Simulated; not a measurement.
Reactions of `[CH3][Al]([OH])[SiH2]F`.

Calculated with an electronic-structure code (gas phase, PBE0-D4/def2-TZVP geometries, no zero-point term in ΔE). CCSD(T)/CBS is the MP2 limit (def2-TZVPP, def2-QZVPP) plus CCSD(T) − MP2 in def2-TZVPP, frozen cores. This one scheme is used for every species, atoms too. DFT in def2-TZVPP. B3LYP here is the variant with VWN-RPA as its local correlation; programs differ in this. Open shells (•) are unrestricted, without spin–orbit coupling. Spin–orbit coupling would lower the free atoms: a little for Al, C, F, O, Si. For Se outer-core shells are correlated without core-valence functions, so the limit isn't a true one: a few kJ/mol of doubt a bond, and 10 to 20 or more in all where bonds break to atoms. Scalar relativity is left out up to krypton. Each species was taken in one conformer, which may not be the lowest.

| reaction | CCSD(T)/CBS(def2) (kJ/mol) |
| --- | --- |
| `[CH3][Al]([OH])[SiH2]F` + `[SiH3][SiH2]BS` → `[CH3][AlH][SiH2]F` + `OB(S)[SiH2][SiH3]` | ? |
| `[CH3][Al]([OH])[SiH2]F` → `[CH3][Al]([OH])[F]` + `[SiH2]` | ? |
| `[CH3][Al]([OH])[SiH2]F` → `[CH3][AlH][OH]` + `F[SiH]` | ? |
| `[CH3][Al]([OH])[SiH2]F` → Al• + C• + F• + 6 H• + O• + Si• | 3937 |
| `[CH3][Al]([OH])[SiH2]F` + H₂Se → `[CH3][Al]([OH])[SeH]` + `F[SiH3]` | -134 |
| `[CH3][Al]([OH])[SiH2]F` + H–F → `[CH3][Al]([F])[SiH2]F` + H₂O | -49 |
| `[CH3][Al]([OH])[SiH2]F` + H₂ → `[CH3][AlH][SiH2]F` + H₂O | 126 |
| `[CH3][Al]([OH])[SiH2]F` + `O[SiH3]` → `[CH3][Al]([OH])[O][SiH3]` + `F[SiH3]` | -175 |
| `[CH3][Al]([OH])[SiH2]F` + H₂O → `[CH3][Al]([OH])[OH]` + `F[SiH3]` | -146 |
| `[CH3][Al]([OH])[SiH2]F` + `O[SiH2]O` → `O[SiH2]O[SiH2]F` + `[CH3][AlH][OH]` | -136 |

(1) Fill in the missing values. (Best estimate.)

Largest T1 diagnostic: 0.018, for Al•.

Results:

(1) The calculation gave: `[CH3][Al]([OH])[SiH2]F` + `[SiH3][SiH2]BS` → `[CH3][AlH][SiH2]F` + `OB(S)[SiH2][SiH3]`: +40.1 kJ/mol; `[CH3][Al]([OH])[SiH2]F` → `[CH3][Al]([OH])[F]` + `[SiH2]`: +161.8 kJ/mol; `[CH3][Al]([OH])[SiH2]F` → `[CH3][AlH][OH]` + `F[SiH]`: +196.3 kJ/mol.

Wall times of runs on species here (2 to 12 atoms): PBE0-D4/def2-TZVPP single point (20 runs), 0.05 to 3.9 s each; PBE0-D4/def2-TZVP relaxation (20 runs), 0.15 s to 1.9 min each; MP2/def2-QZVPP single point (13 runs), 4.3 to 23 s each; CCSD(T)/def2-TZVPP single point (20 runs), 0.1 s to 2.6 min each. They ran on 2 to 4 threads of various AMD EPYC, Arm Neoverse and Intel Xeon processors (where recorded). Some hosts were shared, so the times are rough. The program was a development build.
